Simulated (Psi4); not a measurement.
Here is a job for Psi4.
```
memory 2 GB

molecule {
0 3
  C    -1.02054354    0.69786993   -0.18144605
  C     0.35133137    1.13604866   -0.13324780
  C     1.25674457   -0.03115147    0.09886376
  C     0.26932388   -1.15049366    0.18874387
  C    -1.06879064   -0.64736153    0.00798990
  H    -1.85275942    1.35741342   -0.34289546
  H     0.68687449    2.14951792   -0.23766020
  H     1.86457381    0.07620663    1.01604709
  H     1.98795985   -0.17249827   -0.71864280
  H     0.53179540   -2.17441545    0.37123757
  H    -1.94683797   -1.26569588    0.02649169
}

set basis sto-3g
set reference uks

energy('cam-b3lyp')
print_variables()
```

### Question
What does this run give for the nuclear repulsion energy, <S^2>, total energy, number of basis functions, dipole moment?

### Answer

- nuclear repulsion energy = 155.6022 Eh
- <S^2> = 2.007
- total energy = -191.5135 Eh
- number of basis functions = 31
- dipole moment = 0.07 D

These values belong to triplet cyclopentadiene, an excited state: the molecule's ground state is a singlet. The SCF solution isn't shown to be the lowest triplet.
